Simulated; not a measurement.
Np+, configuration [Rn] 5f4 6d1 7s1.

All-electron calculation, Dirac Kohn-Sham, Slater X-alpha with alpha = 0.667, spin-unpolarised, spherical densities, point nucleus; open shells fill j = l - 1/2 first. Program: a radial shooting solver on a logarithmic mesh with Libxc functionals.

Energy parts (hartree):
total: -28855.1959
kinetic: 35630.6584
electron-nucleus: -74745.8583
Hartree: 10723.9948
exchange: -463.9909

Orbitals (lengths in bohr, moments of r in powers of bohr; <r^-3> diverges for s and p1/2; r(max) is where P^2 peaks; r(90%) holds 90 % of the orbital's charge):
orbital  occ.  eigenvalue (hartree)      <r^2>  <r^-3>    r(max)  r(90%)
1s1/2       2             -4367.822  0.0002537       -  0.007957  0.0249
2s1/2       2             -819.2381   0.003732       -   0.04774  0.0880
2p1/2       2             -790.2289   0.002566       -   0.03397  0.0762
2p3/2       4             -641.8384   0.003731   36730   0.04305  0.0899
3s1/2       2             -207.6385    0.02416       -    0.1349   0.214
3p1/2       2             -194.4661    0.02168       -    0.1248   0.206
3p3/2       4             -160.1810    0.02780    9148    0.1428   0.232
3d3/2       4             -139.4178    0.02083    1631    0.1096   0.207
3d5/2       6             -132.5032    0.02245    1247    0.1144   0.214
4s1/2       2             -53.34902     0.1119       -    0.3000   0.451
4p1/2       2             -47.40493     0.1114       -    0.2958   0.454
4p3/2       4             -38.40818     0.1389    2427    0.3308   0.505
4d3/2       4             -28.97085     0.1379   407.0    0.3182   0.512
4d5/2       6             -27.32273     0.1465   302.6    0.3283   0.528
4f5/2       6             -14.90117     0.1393   75.19    0.2781   0.534
4f7/2       8             -14.46762     0.1435   70.27    0.2825   0.542
5s1/2       2             -12.07267     0.4771       -    0.6212   0.922
5p1/2       2              -9.74346     0.5174       -    0.6385   0.966
5p3/2       4              -7.57273     0.6460   583.0    0.7111    1.08
5d3/2       4              -4.17233     0.8157   81.00    0.7668    1.23
5d5/2       6              -3.85029     0.8712   59.31    0.7907    1.28
6s1/2       2              -2.00028      2.319       -     1.319    2.05
6p1/2       2              -1.32442      2.924       -     1.439    2.32
6p3/2       4              -0.97145      3.897   90.13     1.639    2.69
5f5/2       4              -0.34070      2.454   6.447     1.015    2.29
7s1/2       1              -0.32049      15.79       -     3.302    5.42
5f7/2       0              -0.30573      2.649   5.812     1.036    2.38
6d3/2       1              -0.26781      9.941   5.578     2.284    4.50
6d5/2       0              -0.24650      11.07   3.831     2.403    4.75

The highest occupied level is 6d3/2 at -7.287 eV. The configuration is held as typed, so some empty levels lie below it. The density falls to 0.001 e/bohr^3 at r = 4.77 bohr.

The run behind this took 0.31 s (wall time) on one thread (processor not recorded).
